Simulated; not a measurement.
`COC1OC(OC2OC(C)c3ccccc32)c2ccccc21` with charge +1. Total charge 1; doublet. Geometry r2SCAN-D4/def2-SVP, that of the neutral singlet; atoms count from 1.

```xyz
40

C    -1.724    0.171    3.707
O    -1.506   -0.922    2.842
C    -2.408   -0.969    1.781
O    -2.280    0.133    0.883
C    -1.565   -0.242   -0.288
O    -0.217    0.160   -0.243
C    -0.050    1.563   -0.385
O    -0.251    1.992   -1.713
C     1.006    2.141   -2.398
C     1.247    0.978   -3.352
C     2.018    2.218   -1.283
C     3.382    2.509   -1.306
C     4.092    2.467   -0.100
C     3.452    2.124    1.100
C     2.086    1.817    1.116
C     1.385    1.885   -0.085
C    -1.616   -1.743   -0.296
C    -1.204   -2.652   -1.268
C    -1.320   -4.018   -0.983
C    -1.816   -4.453    0.255
C    -2.208   -3.531    1.234
C    -2.110   -2.175    0.932
H    -1.008    0.080    4.536
H    -2.754    0.162    4.119
H    -1.564    1.134    3.191
H    -3.448   -0.925    2.169
H    -2.067    0.247   -1.142
H    -0.794    2.075    0.252
H     0.946    3.090   -2.962
H     1.297    0.036   -2.783
H     2.193    1.110   -3.900
H     0.426    0.912   -4.082
H     3.892    2.767   -2.240
H     5.160    2.703   -0.093
H     4.028    2.091    2.029
H     1.584    1.523    2.042
H    -0.798   -2.310   -2.224
H    -1.016   -4.756   -1.730
H    -1.892   -5.525    0.459
H    -2.576   -3.868    2.207
```

Single mean-field runs in def2-TZVP are fitted with def2-universal-jkfit.

(1) Estimate the Mulliken populations of the heavy atoms from the PBE0/def2-TZVP orbitals of the program.

(2) Where does the spin sit?

(3) And the Mayer bond orders between bonded heavy atoms (over 0.3)?

## Answers

(1) 
```json
{"atom": "C1", "charge (e)": "-0.25", "spin (α − β)": "0.00"}
{"atom": "O2", "charge (e)": "-0.26", "spin (α − β)": "0.01"}
{"atom": "C3", "charge (e)": "0.15", "spin (α − β)": "-0.01"}
{"atom": "O4", "charge (e)": "-0.29", "spin (α − β)": "0.00"}
{"atom": "C5", "charge (e)": "0.22", "spin (α − β)": "-0.01"}
{"atom": "O6", "charge (e)": "-0.27", "spin (α − β)": "0.03"}
{"atom": "C7", "charge (e)": "0.13", "spin (α − β)": "-0.01"}
{"atom": "O8", "charge (e)": "-0.27", "spin (α − β)": "0.03"}
{"atom": "C9", "charge (e)": "0.18", "spin (α − β)": "-0.01"}
{"atom": "C10", "charge (e)": "-0.44", "spin (α − β)": "0.03"}
{"atom": "C11", "charge (e)": "0.04", "spin (α − β)": "0.17"}
{"atom": "C12", "charge (e)": "-0.19", "spin (α − β)": "-0.05"}
{"atom": "C13", "charge (e)": "-0.05", "spin (α − β)": "0.11"}
{"atom": "C14", "charge (e)": "-0.05", "spin (α − β)": "0.18"}
{"atom": "C15", "charge (e)": "-0.18", "spin (α − β)": "-0.06"}
{"atom": "C16", "charge (e)": "0.11", "spin (α − β)": "0.14"}
{"atom": "C17", "charge (e)": "0.10", "spin (α − β)": "0.18"}
{"atom": "C18", "charge (e)": "-0.19", "spin (α − β)": "0.00"}
{"atom": "C19", "charge (e)": "-0.08", "spin (α − β)": "0.02"}
{"atom": "C20", "charge (e)": "-0.04", "spin (α − β)": "0.20"}
{"atom": "C21", "charge (e)": "-0.16", "spin (α − β)": "-0.02"}
{"atom": "C22", "charge (e)": "0.08", "spin (α − β)": "0.05"}
```
Mulliken values and Mayer orders depend strongly on the basis.

(2) Summed by element: C 0.91, O 0.06, H 0.03, of 1 unpaired in all. Largest on single atoms: C20 0.20, C17 0.18, C14 0.18.

(3) C1–O2 0.95 (1.41 Å); O2–C3 1.14 (1.39 Å); C3–O4 1.03 (1.43 Å); C3–C22 1.02 (1.50 Å); O4–C5 1.04 (1.42 Å); C5–O6 0.96 (1.41 Å); C5–C17 0.96 (1.50 Å); O6–C7 0.99 (1.42 Å); C7–O8 1.07 (1.41 Å); C7–C16 0.95 (1.50 Å); O8–C9 0.98 (1.44 Å); C9–C10 0.91 (1.52 Å); C9–C11 1.04 (1.51 Å); C11–C12 1.31 (1.40 Å); C11–C16 1.29 (1.39 Å); C12–C13 1.46 (1.40 Å); C13–C14 1.28 (1.40 Å); C14–C15 1.41 (1.40 Å); C15–C16 1.36 (1.39 Å); C17–C18 1.27 (1.39 Å); C17–C22 1.32 (1.39 Å); C18–C19 1.47 (1.40 Å); C19–C20 1.31 (1.40 Å); C20–C21 1.35 (1.40 Å); C21–C22 1.39 (1.39 Å).
